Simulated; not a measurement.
Coulomb parameter of the 5f shell of the berkelium ion Bk2+ in the model configuration [Rn] 5f7 7p2, as a second difference U = [E(n + 0.5) + E(n - 0.5) - 2 E(n)] / (0.5)^2 with all orbitals relaxed. "Bare": the charge of the atom changes with n. "Screened": the 7p shell takes up the change at fixed total charge, which measures U(5f,5f) + U(7p,7p) - 2 U(5f,7p). Calculated with a radial shooting solver on a logarithmic mesh with Libxc functionals: Dirac Kohn-Sham, LDA (Slater exchange, Perdew-Wang correlation), spin-unpolarised, spherical densities, finite nucleus; open shells are shared between the two j in proportion to 2j + 1; Fermi nuclear charge, rms radius 5.82 fm (estimated from 0.836 A^(1/3) + 0.57 fm).

case              configuration  E - E(n) (eV)
start              [Rn] 5f7 7p2          0.000
bare +0.5        [Rn] 5f7.5 7p2        -14.258
bare -0.5        [Rn] 5f6.5 7p2         17.904
screened +0.5  [Rn] 5f7.5 7p1.5         -8.304
screened -0.5  [Rn] 5f6.5 7p2.5          9.814

U(bare) = 14.585 eV, U(screened by 7p) = 6.040 eV.

Time and hardware: 5 timed runs behind this took 0.15 to 0.16 s of wall time each (median 0.16 s), on one thread (processor not recorded).
